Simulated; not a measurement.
Born–Oppenheimer molecular dynamics of C$_{2}$H$_{9}$BO (13 atoms, charge 0, multiplicity 1). It starts at the highest image of a converged band. Of that band: The profile has 2 maxima (images 1, 3) with wells between them (image 2): this band takes more than one step, which may be the mechanism or a detour left from its start path. Neighbouring images differ by up to 1.7 eV, so the band resolves the path poorly. A vibrational analysis at the climbing image gives one clearly imaginary mode, 1146i cm⁻¹: a first-order saddle point.

Level of theory: RKS PBE-D4/6-31G* in the program.

- ensemble: NVE (velocity Verlet)
- time step: 0.5 fs
- steps asked: 200
- starting velocities drawn for: 300 K
- seed: 8117

First frame:

```xyz
13
Properties=species:S:1:pos:R:3
B -0.017 0.254 0.023
H 0.070 -0.639 1.067
C 1.382 0.236 -0.738
H 1.550 -0.726 -1.254
H 1.396 1.019 -1.520
H 2.259 0.406 -0.084
C -1.392 -0.005 -0.724
H -2.267 0.045 -0.054
H -1.535 0.766 -1.506
H -1.409 -0.986 -1.231
O -0.165 1.519 1.037
H 0.727 1.925 1.103
H -0.007 0.317 1.452
```

How far do the bonds stretch over the last three quarters of this one trajectory? (Pairs bonded in most of those frames.)


```csv
bond,mean (Å),spread (Å),shortest,longest
B1–C3,1.598,0.041,1.54,1.68
B1–C7,1.591,0.055,1.50,1.69
B1–O11,1.391,0.053,1.28,1.48
H2–H13,0.753,0.021,0.72,0.78
C3–H4,1.108,0.019,1.07,1.14
C3–H5,1.117,0.040,1.05,1.18
C3–H6,1.109,0.013,1.09,1.13
C7–H8,1.106,0.007,1.10,1.13
C7–H9,1.108,0.008,1.09,1.13
C7–H10,1.111,0.013,1.08,1.14
O11–H12,0.981,0.006,0.97,0.99
```

Mean temperature of the second half: 1084 K. The conserved energy stayed within 0.2 meV per atom of its start (net change 0.056 meV per atom), so the integration is sound. The kinetic energy rose, since the run started high on the potential surface and went downhill. It ends in pieces (C2H7BO + H2), so much of that is their flight and rotation, not heat. A run of 0.1 ps of so small a system gives no equilibrium averages. The orbitals stay closed-shell, which can raise the energy where a bond breaks towards radicals; this wasn't checked here.

The run took 8.8 min on 1 thread of Arm Neoverse V1, on a shared host, peak memory 0.11 GiB.
